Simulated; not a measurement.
A set of 12 reactions (isomerisation), with CCSD(T)/CBS values in kJ/mol:

```tsv
reaction	ΔE
`BC(=C)S` → `CB1CS1`	-143.1
`C=C=C(C)Cl` → `ClC1C=CC1`	-16.8
`C/C(C=S)=C/N` → `CNCC#CS`	148.2
`N#CO[SiH3]` → `O=C=N[SiH3]`	-96.7
`FCC#CC(F)F` → `FC1=C(F)C(F)C1`	-25.3
`BCSC[SiH3]` → `CBS[SiH2]C`	-264.4
`O=CCBr` → `C=C(O)Br`	34.2
`ClCC(Cl)(Cl)Cl` → `ClC(Cl)C(Cl)Cl`	-4.6
`C=C1CC1(F)[SiH3]` → `C=C1C[SiH]1CF`	-17.8
`BC(=O)CCl` → `C=C(O)BCl`	-153.8
`C=C(Cl)OC` → `ClC1CCO1`	-7.0
`C/C=C(\C)CC` → `C/C=C/C(C)C`	1.6
```

Calculated with an electronic-structure code (gas phase, PBE0-D4/def2-TZVP geometries, no zero-point term in ΔE). CCSD(T)/CBS is the MP2 limit (def2-TZVPP, def2-QZVPP) plus CCSD(T) − MP2 in def2-TZVPP, frozen cores. Double bonds are as drawn, so ΔE can hold a change between cis and trans. Functionals use def2-TZVPP. B3LYP here is the variant with VWN-RPA as its local correlation; programs differ in this. For Br outer-core shells are correlated without core-valence functions, which leaves a few kJ/mol of doubt a bond. Scalar relativity is left out up to krypton. Each species was taken in one conformer, which may not be the lowest. Close contacts that the SMILES don't draw, and that count in the energies: Cl···B 2.37 Å in `BC(=O)CCl`.

Task: Give the mean, mean absolute and largest difference (level minus CCSD(T)/CBS, kJ/mol) for: PBE-D4, r2SCAN-D4, ωB97X-V, ωB97M-V, B2PLYP, PBE, B3LYP, HF/def2-TZVPP, CCSD(T)/def2-TZVPP, MP2/def2-QZVPP, SCS-MP2/def2-QZVPP, HF/CBS(def2), MP2/CBS(def2), CCSD/CBS(def2). (Estimate.)

Result: Computed: 
| level | mean | mean absolute | largest |
| --- | --- | --- | --- |
| PBE-D4 | -1.3 | 11.0 | 28.1 |
| r2SCAN-D4 | -1.3 | 10.9 | 28.4 |
| ωB97X-V | -1.9 | 7.6 | -15.7 |
| ωB97M-V | -1.3 | 3.4 | -9.7 |
| B2PLYP | 2.8 | 5.3 | 14.5 |
| PBE | -1.8 | 10.5 | -27.6 |
| B3LYP | 4.3 | 7.7 | 25.2 |
| HF/def2-TZVPP | 5.8 | 12.1 | 26.0 |
| CCSD(T)/def2-TZVPP | 0.8 | 1.5 | 3.1 |
| MP2/def2-QZVPP | -2.3 | 3.9 | -12.3 |
| SCS-MP2/def2-QZVPP | 1.2 | 3.5 | 11.8 |
| HF/CBS(def2) | 6.0 | 12.1 | 27.4 |
| MP2/CBS(def2) | -2.7 | 4.3 | -12.8 |
| CCSD/CBS(def2) | -0.3 | 2.4 | -10.1 |

The largest T1 diagnostic in the set is 0.016, for `C/C(C=S)=C/N` (customary mark 0.02).

CCSD(T)/CBS is a level of theory with its own doubt, and the functionals carry their triple-zeta basis error, so these figures describe this set and don't rank the functionals.

Wall times of runs on species here (7 to 18 atoms): PBE-D4/def2-TZVPP single point (24 runs), 1.4 to 9 s each on 2 to 4 threads, plus one NVIDIA H100 GPU for 2 of the runs; wB97X-V/def2-TZVPP single point (24 runs), 3.7 to 16 s each on 2 to 4 threads, plus one NVIDIA H100 GPU for 2 of the runs; MP2/def2-QZVPP single point (24 runs), 5.5 to 50 s each on 2 to 4 threads, plus one NVIDIA H100 GPU for 2 of the runs; CCSD(T)/def2-TZVPP single point (24 runs), 11 s to 22 min each on 2 to 4 threads, plus one NVIDIA H100 GPU for 2 of the runs. They ran on various AMD EPYC, Arm Neoverse and Intel Xeon processors (where recorded). Some hosts and some GPUs were shared with other jobs. The program was a development build.
